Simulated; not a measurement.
`C[S][In]([CH3])[F]` + CH₃OH → `C[O][In]([CH3])[F]` + CH₃SH  (ligand exchange at the In–S bond)

Isolated molecules relaxed with PBE0-D4/def2-TZVP; ΔE leaves out vibrations. CCSD(T)/CBS is the MP2 limit (def2-TZVPP, def2-QZVPP) plus CCSD(T) − MP2 in def2-TZVPP, frozen cores. This one scheme is used for every species. DFT in def2-TZVPP. B3LYP here is the variant with VWN-RPA as its local correlation; programs differ in this. HSE06 is defined as in plane-wave codes. def2 core potentials past Kr. For In outer-core shells are correlated without core-valence functions, which leaves a few kJ/mol of doubt a bond. Each species was taken in one conformer, which may not be the lowest.

```json
{"level": "PBE-D4", "ΔE (kJ/mol)": "55.0", "difference from CCSD(T)/CBS": "3.7"}
{"level": "r2SCAN-D4", "ΔE (kJ/mol)": "53.1", "difference from CCSD(T)/CBS": "1.8"}
{"level": "B3LYP-D4", "ΔE (kJ/mol)": "52.7", "difference from CCSD(T)/CBS": "1.4"}
{"level": "r2SCAN0-D4", "ΔE (kJ/mol)": "58.8", "difference from CCSD(T)/CBS": "7.5"}
{"level": "HSE06-D4", "ΔE (kJ/mol)": "61.0", "difference from CCSD(T)/CBS": "9.7"}
{"level": "BHLYP-D4", "ΔE (kJ/mol)": "57.2", "difference from CCSD(T)/CBS": "5.9"}
{"level": "ωB97X-V", "ΔE (kJ/mol)": "49.2", "difference from CCSD(T)/CBS": "-2.1"}
{"level": "revPBE", "ΔE (kJ/mol)": "53.8", "difference from CCSD(T)/CBS": "2.5"}
{"level": "r2SCAN", "ΔE (kJ/mol)": "52.6", "difference from CCSD(T)/CBS": "1.3"}
{"level": "r2SCAN0", "ΔE (kJ/mol)": "58.1", "difference from CCSD(T)/CBS": "6.8"}
{"level": "HSE06", "ΔE (kJ/mol)": "59.4", "difference from CCSD(T)/CBS": "8.1"}
{"level": "BHLYP", "ΔE (kJ/mol)": "53.4", "difference from CCSD(T)/CBS": "2.1"}
{"level": "LC-ωPBE", "ΔE (kJ/mol)": "49.1", "difference from CCSD(T)/CBS": "-2.2"}
{"level": "SCS-MP2/def2-TZVPP", "ΔE (kJ/mol)": "50.0", "difference from CCSD(T)/CBS": "-1.3"}
{"level": "HF/def2-QZVPP", "ΔE (kJ/mol)": "53.6", "difference from CCSD(T)/CBS": "2.3"}
{"level": "MP2/def2-QZVPP", "ΔE (kJ/mol)": "53.8", "difference from CCSD(T)/CBS": "2.5"}
{"level": "CCSD(T)/CBS", "ΔE (kJ/mol)": "51.3", "difference from CCSD(T)/CBS": "0"}
```

Largest T1 diagnostic among the species: 0.016.

From PBE to PBE0 (25 % exact exchange), in def2-TZVPP and without D4, ΔE moves by +5.7 kJ/mol. At CCSD(T), def2-SVP lies −3.8 kJ/mol from the extrapolated value and def2-TZVPP −0.3 kJ/mol.

CCSD(T)/CBS has its own doubt, a few kJ/mol and more with outer-core shells, so smaller differences from it don't rank the levels.

Wall-clock times of runs on species here (6 to 11 atoms): PBE-D4/def2-TZVPP single point (4 runs), 0.4 to 2.5 s each on 2 to 4 threads; LC-wPBE/def2-TZVPP single point (3 runs), 0.4 to 2.4 s each on 4 threads; r2SCAN-D4/def2-TZVPP single point (4 runs), 0.65 to 5 s each on 2 to 4 threads; wB97X-V/def2-TZVPP single point (4 runs), 0.9 to 7.5 s each on 2 to 4 threads; MP2/def2-QZVPP single point (2 runs), 14 to 23 s each on 4 threads; PBE0-D4/def2-TZVP vibrational analysis (4 runs), 7.5 s to 2.9 min each on 2 to 4 threads. They ran on Arm Neoverse V2 or Intel Xeon 6975P-C (where recorded). Some hosts were shared with other jobs. The program was a development build.
